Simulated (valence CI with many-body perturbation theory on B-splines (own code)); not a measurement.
Hyperfine factors and g values of Rf99+

Calculated by relativistic CI+MBPT: three valence electrons over a frozen Dirac-Fock core [He], a basis of 11 s, 11 p, 9 d, 7 f, 5 g, 2 h, 1 i functions for each j, with the one-electron correlation potential Σ1, the two-electron term Σ2, the three-electron term Σ3, Breit, model QED; selected CI, second order for the rest (own B-spline code, finite nucleus).

No measured spectrum was set against this ion. As an estimate, large intervals hold to a few tenths of a per cent, small ones and those within an open d or f shell to about a per cent.

A/g_I is the dipole constant over the nuclear g factor μ/I (μ in nuclear magnetons, uniformly magnetised nucleus), B/Q the quadrupole constant per barn. Both hold the static response of the core; the bare values leave it out. Large factors of s and p1/2 electrons are usually good to 5 to 10 %; those of open d and f shells near neutrality can be off by tens of per cent, and small factors of p3/2, d and f electrons come from cancelling terms and can be off by a factor of two or in sign, in half-filled shells by more. B is blank for J = 1/2, where it vanishes, and for nearly pure S terms. Energies count from the lowest level.

Levels are named by their leading jj configuration (3d3/2^4 stands for four electrons in 3d with j = 3/2), which in mixed levels can hold well under half, so a name can repeat and another be missing. Letters in brackets count levels of one name in rising energy.

| Level | E (× 10³ cm⁻¹) | g | A/g_I (MHz) | A/g_I bare | B/Q (MHz/b) | B/Q bare |
| --- | --- | --- | --- | --- | --- | --- |
| (2s^2 2p1/2) J=1/2 | 0.00 | 0.550 | 5.78e+07 | 5.77e+07 |  |  |
| (2s 2p1/2^2) J=1/2 | 4015.2 | 1.911 | 1.52e+08 | 1.51e+08 |  |  |
| (2s^2 2p3/2) J=3/2 | 61502 | 1.259 | 2650000 | 2700000 | 5710000 | 5710000 |
| (2s 2p1/2 2p3/2) J=3/2 [a] | 64269 | 1.571 | 3.24e+07 | 3.21e+07 | 4430000 | 4440000 |
| (2s 2p1/2 2p3/2) J=5/2 | 64589 | 1.247 | 4.37e+07 | 4.35e+07 | 5370000 | 5380000 |
| (2s 2p1/2 2p3/2) J=3/2 [b] | 65651 | 0.936 | 186000 | 400000 | 2630000 | 2630000 |
| (2s 2p1/2 2p3/2) J=1/2 | 65681 | 1.275 | -6.59e+07 | -6.52e+07 |  |  |
| (2p1/2^2 2p3/2) J=3/2 | 69708 | 1.263 | 2500000 | 2620000 | 5600000 | 5600000 |
| (2s 2p3/2^2) J=5/2 | 125970 | 1.381 | 3.28e+07 | 3.26e+07 | 313000 | 314000 |
| (2s 2p3/2^2) J=1/2 | 127430 | 1.878 | 1.54e+08 | 1.52e+08 |  |  |
| (2s 2p3/2^2) J=3/2 | 127450 | 1.133 | -2.76e+07 | -2.72e+07 | -256000 | -257000 |
| (2p1/2 2p3/2^2) J=3/2 | 130490 | 1.401 | -8600000 | -8420000 | 127000 | 127000 |
| (2p1/2 2p3/2^2) J=5/2 | 130620 | 1.117 | 1.36e+07 | 1.37e+07 | -11000 | -11000 |
| (2p1/2 2p3/2^2) J=1/2 | 131450 | 0.550 | 5.82e+07 | 5.80e+07 |  |  |
| (2p3/2^3) J=3/2 | 192700 | 1.255 | 2540000 | 2660000 | -5760000 | -5760000 |
| (2s^2 3s) J=1/2 | 201650 | 1.954 | 4.52e+07 | 4.48e+07 |  |  |
| (2s^2 3p1/2) J=1/2 | 202880 | 0.626 | 1.80e+07 | 1.79e+07 |  |  |
| (2s 2p1/2 3s) J=1/2 [a] | 204260 | 2.341 | 9.21e+07 | 9.12e+07 |  |  |
| (2s 2p1/2 3s) J=3/2 | 204530 | 1.468 | 8.55e+07 | 8.49e+07 | -208000 | -209000 |
| (2s 2p1/2 3s) J=1/2 [b] | 205050 | 0.586 | 7.85e+07 | 7.81e+07 |  |  |
| (2s 2p1/2 3p1/2) J=1/2 [a] | 205270 | 0.206 | -3660000 | -3330000 |  |  |
| (2s 2p1/2 3p1/2) J=3/2 | 205520 | 1.022 | 7.66e+07 | 7.61e+07 | -195000 | -195000 |
| (2s 2p1/2 3p1/2) J=1/2 [b] | 206320 | 1.839 | 1.56e+08 | 1.55e+08 |  |  |
| (2p1/2^2 3s) J=1/2 | 208910 | 1.957 | 4.45e+07 | 4.41e+07 |  |  |
| (2p1/2^2 3p1/2) J=1/2 | 209800 | 0.618 | 1.83e+07 | 1.82e+07 |  |  |
| (2s^2 3p3/2) J=3/2 | 221060 | 1.301 | 835000 | 857000 | 1900000 | 1900000 |
| (2s^2 3d3/2) J=3/2 | 221730 | 0.767 | 529000 | 530000 | 373000 | 374000 |
| (2s 2p1/2 3p3/2) J=3/2 [a] | 223660 | 1.376 | 6530000 | 6480000 | 1870000 | 1870000 |
| (2s 2p1/2 3p3/2) J=5/2 | 223940 | 1.270 | 4.27e+07 | 4.24e+07 | 1680000 | 1680000 |
| (2s 2p1/2 3p3/2) J=3/2 [b] | 224030 | 1.203 | 2.31e+07 | 2.30e+07 | 551000 | 552000 |
| (2s 2p1/2 3p3/2) J=1/2 | 224070 | 1.350 | -6.92e+07 | -6.86e+07 |  |  |
| (2s 2p1/2 3d3/2) J=3/2 [a] | 224220 | 0.584 | -1.07e+07 | -1.06e+07 | 355000 | 357000 |
| (2s 2p1/2 3d3/2) J=5/2 | 224510 | 0.952 | 4.27e+07 | 4.23e+07 | 173000 | 174000 |
| (2s 2p1/2 3d3/2) J=3/2 [b] | 224670 | 1.076 | 3.97e+07 | 3.94e+07 | 235000 | 236000 |
| (2s 2p1/2 3d3/2) J=1/2 | 224720 | 0.459 | -6.98e+07 | -6.93e+07 |  |  |
| (2s^2 3d5/2) J=5/2 | 225800 | 1.170 | 284000 | 283000 | 375000 | 377000 |
| (2p1/2^2 3p3/2) J=3/2 | 228120 | 1.290 | -1460000 | -1410000 | 1780000 | 1780000 |
| (2s 2p1/2 3d5/2) J=5/2 [a] | 228330 | 1.280 | 8650000 | 8540000 | 362000 | 364000 |
| (2s 2p1/2 3d5/2) J=7/2 | 228610 | 1.185 | 3.04e+07 | 3.02e+07 | 153000 | 155000 |
| (2p1/2^2 3d3/2) J=3/2 | 228670 | 0.766 | 465000 | 464000 | 353000 | 354000 |

The run behind this needed 94 s of wall time on one thread of Intel Xeon Platinum 8488C (Sapphire Rapids). The host was shared, so the time is rough.
